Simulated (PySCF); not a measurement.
Input for PySCF:
```python
from pyscf import gto, scf, dft

mol = gto.M(
    atom='''
Si   -1.94290170    0.03901336   -0.81012141
N    -3.51203689   -0.65637378   -0.74076491
O    -1.49444141    0.09550604    0.74612508
Si   -0.22559935    0.14687356    1.73999312
O     1.18690577    0.20255433    0.94284129
Ge    1.95478169    0.00132160   -0.59340783
H    -1.09616459   -0.87962402   -1.57808131
H    -1.84581926    1.41722363   -1.31482453
H    -4.11408927   -0.41327520    0.02927166
H    -4.04429355   -0.74406353   -1.58897766
H    -0.30832167    1.40310296    2.47204016
H    -0.24735848   -1.08654973    2.51462764
H     3.39009647    0.30838871   -0.28564722
H     1.76274209   -1.41808109   -1.04275403
H     1.35375189    0.97830399   -1.56118439
''',
    basis='def2-sv(p)',
    verbose=4,
    max_memory=1800,
)

mf = dft.RKS(mol)
mf.xc = 'camb3lyp'
mf = mf.density_fit(auxbasis='def2-universal-jkfit')
mf.kernel()
```

**Question.** Predict the HOMO energy from DF-CAMB3LYP/def2-SV(P) (PySCF).

**Answer.** -8.64 eV

**Question.** What dipole moment does DF-CAMB3LYP/def2-SV(P) give?

**Answer.** 1.89 D

**Question.** What number of basis functions does DF-CAMB3LYP/def2-SV(P) give?

**Answer.** 128

**Question.** Predict the nuclear repulsion energy from DF-CAMB3LYP/def2-SV(P).

**Answer.** 652.6354 Eh

**Question.** Estimate the total energy that DF-CAMB3LYP/def2-SV(P) returns for this input.

**Answer.** -2866.1823 Eh

**Question.** Estimate the HOMO-LUMO gap that DF-CAMB3LYP/def2-SV(P) returns for this input.

**Answer.** 10.12 eV

**Question.** Roughly what does it cost on one core?

**Answer.** about 12 core-seconds (a rough figure).
